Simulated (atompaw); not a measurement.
# Building the PAW (atompaw) potential for iodine (LDA (PW92), scalar-relativistic).

Input for atompaw 4.2.0.5:

```
I 53
LDA-PW scalarrelativistic loggrid 1500 logderivrange -3 5 201
5 5 4 0 0 0
5 0 1.5
5 1 5.5
0 0 0
c
c
c
c
v
c
c
c
v
c
c
1
2.00 1.65 1.45 1.70
y
1.1
n
y
1.15
n
custom rrkj gramschmidtortho sinc
2 0 troulliermartins
2.00
2.00
2.00
2.00
PWSCFOUT
UPFDX 0.0125d0 UPFXMIN -7.d0 UPFZMESH 53.d0
END
```

Command:

```bash
atompaw < I.input > I.log
```

Output (summary file):

```
[... start of the log left out ...]
   5  1      5.5000000E+00 -5.5160056E-01

 Total energy
   Total                    :   -14220.83951403255014
   Valence                  :     -366.73821462626574

 PAW parameters:
       lmax =            1
         rc =    2.0058043628376754
        irc =         1078
   rc_shape =    1.6551170906778561
    rc_vloc =    1.4518554596766402
    rc_core =    1.7139705336111337
   Vloc: Norm-conserving Troullier-Martins with l= 2;e=   0.0000E+00
   Projector type: RRKJ pseudization + Gram-Schmidt ortho.
   Sinc^2 compensation charge shape zeroed at   1.6551E+00

 Number of basis functions     4
 No.   n  nodes  l      Energy         Cp coeff         Occ
  1    5    4    0   -0.1324507E+01  0.1000000E+01  0.1500000E+01
  2  999    5    0    0.1100000E+01 -0.1592225E-03  0.0000000E+00
  3    5    3    1   -0.5516006E+00  0.1000000E+01  0.5500000E+01
  4  999    4    1    0.1150000E+01  0.9534291E-04  0.0000000E+00

 Eigenvalues of overlap operator (in the basis of projectors):
    1       -1.42219617E+03
    2        3.43054916E-01
    3        3.42267446E+00
    4        1.00106865E+04

The overlap operator has at least one negative eigenvalue!
It might be not positive definite...
Program is stopping.
This probably means that your projectors are too similar
or that your PAW basis is incomplete.
Advice: try to change your input parameters (f.i. : reference energies).
```

The run stopped because the overlap operator built from these waves and projectors is not positive definite.

The run took about 2.2 s on one core of a shared server CPU.
